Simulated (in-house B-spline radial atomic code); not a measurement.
LDA VWN5 excitations of Mc³⁺

Method: LDA VWN5. Computed with a B-spline radial code for spherical atoms: linear response of the closed shell [Rn] 5f14 6d10 7s2 with the functional's adiabatic kernel; scalar-relativistic (spin-free one-electron X2C), finite nucleus, no spin-orbit coupling, no double excitations, S, P, D and F terms only; shells from n = 5 respond. Only terms of natural parity with L up to 3 were computed.

The configuration is carried over from the isoelectronic series.

Spin-orbit coupling is strong here, so these LS terms don't match observed levels.

Command:
```bash
python run_td.py task.json out
```
Settings (radii: box in bohr, nucleus in fm):
```
Z                        115
electrons                112
configuration            [Rn] 5f14 6d10 7s2
hamiltonian              x2c
method                   lda,vwn
box_radius               23.08
rms_radius               6.10357
intervals                71
```

Run time, properties included: 5.1 s on 1 thread of Arm Neoverse N1, with other jobs on the host.

The lowest states, in the order of their Tamm-Dancoff energies; the method's threshold (minus the highest occupied level) is 43.29 eV. Labels give the largest channel, * marks a mixed state, and oscillator strengths are full-response dipole values. Semilocal kernels can invert the small singlet-triplet splittings of Rydberg terms. Energies in eV:

| state | full response | Tamm-Dancoff | oscillator strength |
| --- | --- | --- | --- |
| 7s → 7p 3P | 16.206 | 16.239 | - |
| 7s → 7p 1P | 17.959 | 18.146 | 0.96 |
| 6d → 7p 3P | 20.731 | 20.749 | - |
| 6d → 7p 3F | 20.847 | 20.859 | - |
| 6d → 7p 1F | 21.313 | 21.320 | - |
| 6d → 7p 1P | 22.579 | 22.847 | 1.77 |
| 7s → 8s 3S | ? | ? | - |
| 7s → 8s 1S | 27.571 | 27.592 | - |
| 7s → 7d 3D | 29.123 | 29.126 | - |
| 7s → 7d 1D | ? | ? | - |
| 7s → 6f 3F | 31.56 | 31.57 | - |
| 6d → 8s 3D | 31.63 | 31.63 | - |
| 6d → 8s 1D | 31.78 | 31.79 | - |
| 7s → 8p 3P | 31.99 | 31.99 | - |
| 7s → 6f 1F | 31.98 | 31.99 | - |
| 7s → 8p 1P | 32.10 | 32.11 | 0.000446 |

(1) Where does 7s → 7d 1D lie?

(2) Where does 7s → 8s 3S lie?

(3) How large is the singlet-triplet splitting of 7s → 7p (P terms) in Tamm-Dancoff?

(4) What polarisabilities and dispersion coefficient does the method give?

Answers

(1) At 29.199 eV in full response, 29.203 eV in Tamm-Dancoff.

(2) At 27.220 eV in full response, 27.223 eV in Tamm-Dancoff.

(3) 1.91 eV, from the unrounded values.

(4) Dipole 9.254 bohr³, quadrupole 23.53 bohr⁵, C6 77.53 hartree·bohr⁶ for two such species.
